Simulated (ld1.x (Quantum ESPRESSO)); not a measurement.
**Ranking TM semilocal potentials for polonium**

All share these settings but for the change named:

* Element: Po
* Generator: ld1.x (Quantum ESPRESSO) 7.5
* Type: norm-conserving Troullier–Martins (semilocal form)
* Functional: PBEsol
* Relativity: non-relativistic
* Frozen core: [Xe] 4f14
* Valence charge: 16
* Reference configuration: 5d10 6s2 6p3 (charge +1)
* Partial waves: 6s (bound): rc 1.75 bohr; 6p (bound): rc 2.45 bohr; 5d (bound): rc 1.10 bohr
* Local potential: the d channel
* Core correction: none

Test errors are all-electron minus pseudo excitation energies from the reference, over 5d10 6s2 6p4; 5d10 6s2 6p2; 5d10 6s2 6p1; 5d10 6s0 6p6; 5d10 6s1 6p4; 5d10 6s2 6p4.3; 5d9 6s2 6p5. None of these files shows a bound ghost.

The base gives 234.8 meV.

Of 10 variants that were run, those that failed, showed a ghost or another fault, or gave nearly equal values are left out.

A variant can come out equal or close to the base, since the largest error may sit in a test that the change hardly touches while other tests move.

Question: Rank these variants by their largest absolute test error, smallest first.
A. functional PBE
B. scalar-relativistic
C. all radii scaled by about 1.22 (s 2.14, p 3.00, d 1.34 bohr)
D. core correction a·sin(br)/r model core inside 0.96 bohr

Answer: C (171.7 meV), B (200.4 meV), A (237.4 meV), D (282.9 meV).

Cost: 5 timed runs behind this took 0.96 to 2.9 s of wall time each (median 2.5 s), on one thread (processor not recorded).
